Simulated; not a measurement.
Reaction (substitution at a C–Se bond): `CO[SiH](F)[Se]C` + `CC[NH][AlH2]` → `CC[N](C)[AlH2]` + `CO[SiH](F)[SeH]`

Isolated molecules relaxed with PBE0-D4/def2-TZVP; ΔE leaves out vibrations. CBS: MP2 limit from def2 TZ/QZ plus the TZ coupled-cluster correction, frozen cores. For Se outer-core shells are correlated without core-valence functions, which leaves a few kJ/mol of doubt a bond. Scalar relativity is left out up to krypton. Each species was taken in one conformer, which may not be the lowest.

`CO[SiH](F)[Se]C`:

```xyz
13

C     1.117   -1.409    1.845
O    -0.169   -1.459    1.264
Si   -0.821   -0.335    0.294
F    -2.292   -0.850   -0.018
Se    0.425   -0.115   -1.569
C    -0.326    1.613   -2.113
H     1.192   -0.590    2.568
H     1.286   -2.352    2.365
H     1.894   -1.279    1.085
H    -0.970    0.992    0.941
H    -1.293    1.467   -2.588
H    -0.418    2.271   -1.250
H     0.376    2.044   -2.823
```

`CC[NH][AlH2]`:

```xyz
12

C    -0.426    1.258    1.095
C    -0.081   -0.190    0.792
N     0.685   -0.352   -0.427
Al    0.234   -1.210   -1.906
H    -0.996    1.340    2.024
H    -1.017    1.692    0.285
H     0.482    1.859    1.206
H     0.458   -0.620    1.647
H    -1.005   -0.771    0.694
H     1.573    0.128   -0.376
H     1.273   -1.210   -3.102
H    -1.180   -1.924   -1.933
```

`CC[N](C)[AlH2]`:

```xyz
15

C     0.475   -1.719    0.779
C    -0.428   -0.507    0.777
N    -0.108    0.473   -0.236
C    -1.013    1.601   -0.173
Al    1.182    0.444   -1.460
H     0.172   -2.410    1.568
H     1.518   -1.443    0.956
H     0.431   -2.256   -0.173
H    -0.392   -0.029    1.769
H    -1.472   -0.835    0.647
H    -0.767    2.340   -0.940
H    -2.055    1.289   -0.327
H    -0.964    2.101    0.804
H     1.222    1.711   -2.411
H     2.200   -0.760   -1.580
```

`CO[SiH](F)[SeH]`:

Cartesian coordinates in Å:
```
C 1.124 0.996 0.424
O -0.201 0.894 -0.054
Si -0.849 -0.382 -0.815
F -2.371 0.013 -1.022
Se -0.648 -2.301 0.370
H 1.836 1.065 -0.404
H 1.194 1.904 1.023
H 1.388 0.136 1.047
H -0.244 -0.645 -2.139
H -1.229 -1.680 1.569
```

```tsv
species	MP2/def2-QZVPP energy (Eh)
`CO[SiH](F)[Se]C`	-2944.82520
`CC[NH][AlH2]`	-377.54908
`CC[N](C)[AlH2]`	-416.77096
`CO[SiH](F)[SeH]`	-2905.59191
```

Task: Work out ΔE.

Result: ΔE = (-416.77096) + (-2905.59191) − (-2944.82520) − (-377.54908) = 0.01141 Eh = +7.2 kcal/mol. CCSD(T)/CBS gives +6.6 kcal/mol.

Largest T1 diagnostic among the species: 0.012.

The D4 term adds −0.7 kcal/mol with B3LYP and −0.4 kcal/mol with PBE0; it sums over pairs of atoms, weighted by their polarisabilities, and B3LYP, whose exchange is more repulsive, gets the larger term.

B3LYP here is the variant with VWN-RPA as its local correlation; programs differ in this.

Wall-clock times of runs on species here (10 to 15 atoms): MP2/def2-QZVPP single point (4 runs), 9 to 47 s each on 2 to 4 threads, plus one NVIDIA H100 GPU for one of the runs; PBE0-D4/def2-TZVP relaxation (4 runs), 28 s to 1.7 min each on 2 to 4 threads, plus one NVIDIA H100 GPU for one of the runs; PBE0-D4/def2-TZVP vibrational analysis (3 runs), 2 to 3.7 min each on 2 to 4 threads. They ran on various AMD EPYC, Arm Neoverse and Intel Xeon processors (where recorded). Some hosts and some GPUs were shared, and the program was a development build.
